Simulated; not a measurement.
`O[BH][SnH2][OH]` + `NC=O` → `O=C[NH][SnH2][OH]` + `BO`  (cleavage of the Sn–B bond)

Program: an electronic-structure code. Geometries: PBE0-D4/def2-TZVP. ΔE: electronic, gas phase. CCSD(T)/CBS is the MP2 limit (def2-TZVPP, def2-QZVPP) plus CCSD(T) − MP2 in def2-TZVPP, frozen cores. This one scheme is used for every species. DFT in def2-TZVPP. B3LYP here is the variant with VWN-RPA as its local correlation; programs differ in this. Elements past krypton have def2 core potentials. For Sn outer-core shells are correlated without core-valence functions, which leaves a few kJ/mol of doubt a bond. Each species was taken in one conformer, which may not be the lowest.

| level | ΔE (kJ/mol) | difference from CCSD(T)/CBS |
| --- | --- | --- |
| PBE-D4 | -34.1 | 17.4 |
| r2SCAN-D4 | -44.1 | 7.4 |
| PBE0-D4 | -36.2 | 15.3 |
| ωB97X-V | -46.7 | 4.8 |
| B2PLYP | -46.0 | 5.5 |
| PBE0 | -33.1 | 18.4 |
| B3LYP | -37.0 | 14.5 |
| SCS-MP2/def2-QZVPP | -54.8 | -3.3 |
| MP2/CBS(def2) | -54.6 | -3.1 |
| CCSD/CBS(def2) | -48.9 | 2.6 |
| CCSD(T)/CBS | -51.5 | 0 |

Largest T1 diagnostic among the species: 0.016.

The D4 term adds −6.0 kJ/mol with B3LYP and −3.1 kJ/mol with PBE0; it sums over pairs of atoms, weighted by their polarisabilities, and B3LYP, whose exchange is more repulsive, gets the larger term.

CCSD(T)/CBS has its own doubt, a few kJ/mol and more with outer-core shells, so smaller differences from it don't rank the levels.

Wall times of runs on species here (5 to 10 atoms): PBE-D4/def2-TZVPP single point (4 runs), 0.35 to 2.3 s each on 2 to 4 threads; CCSD(T)/def2-QZVPP single point, 37 s on 2 threads. They ran on various AMD EPYC, Arm Neoverse and Intel Xeon processors (where recorded). Some hosts were shared, and the program was a development build.
